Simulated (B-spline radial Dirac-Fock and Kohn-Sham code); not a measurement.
## Magnetic form factor of the 5f shell of Es²⁺

System: the Es²⁺ ion, configuration [Rn] 5f11, inside a Watson sphere of charge -2 and radius 1.6 Å (a model of the Madelung potential; inside it an electron's potential energy is raised by 18.0 eV).

The computed values come from a radial atomic solver: configuration-average Dirac-Fock orbitals. ⟨j_K⟩ is the integral of the 5f radial density with the spherical Bessel function j_K(4πsr), s = sin θ/λ.

Hund's rules give S = 3/2, L = 6, J = 15/2 for 5f11, so g = 1.200, and the dipole approximation is F = ⟨j0⟩ + C₂⟨j2⟩ with C₂ = (2 − g)/g = 0.667.

```
s (Å⁻¹)     ⟨j0⟩     ⟨j2⟩    ⟨j4⟩    ⟨j6⟩  F (dipole)
      0   1.0000   0.0000  0.0000  0.0000      1.0000
   0.05   0.9713   0.0114  0.0001  0.0000      0.9789
    0.1   0.8917   0.0419  0.0010  0.0000      0.9196
   0.15   0.7772   0.0828  0.0044  0.0002      0.8324
    0.2   0.6460   0.1250  0.0111  0.0009      0.7293
   0.25   0.5136   0.1615  0.0210  0.0024      0.6213
    0.3   0.3906   0.1885  0.0335  0.0050      0.5163
   0.35   0.2834   0.2045  0.0473  0.0087      0.4197
    0.4   0.1944   0.2101  0.0612  0.0135      0.3345
   0.45   0.1240   0.2067  0.0741  0.0191      0.2618
    0.5   0.0706   0.1962  0.0851  0.0253      0.2014
    0.6   0.0060   0.1620  0.1002  0.0381      0.1140
    0.7  -0.0187   0.1210  0.1052  0.0495      0.0619
    0.8  -0.0206   0.0822  0.1017  0.0582      0.0342
    0.9  -0.0117   0.0501  0.0919  0.0634      0.0216
      1   0.0002   0.0263  0.0786  0.0652      0.0177
    1.1   0.0110   0.0103  0.0639  0.0639      0.0179
    1.2   0.0190   0.0010  0.0495  0.0602      0.0196
    1.4   0.0255  -0.0042  0.0253  0.0482      0.0226
    1.6   0.0229  -0.0005  0.0096  0.0343      0.0225
```

Radial moments of the shell: ⟨r²⟩ = 1.592, ⟨r⁴⟩ = 6.061, ⟨r⁶⟩ = 58.27 in powers of bohr.
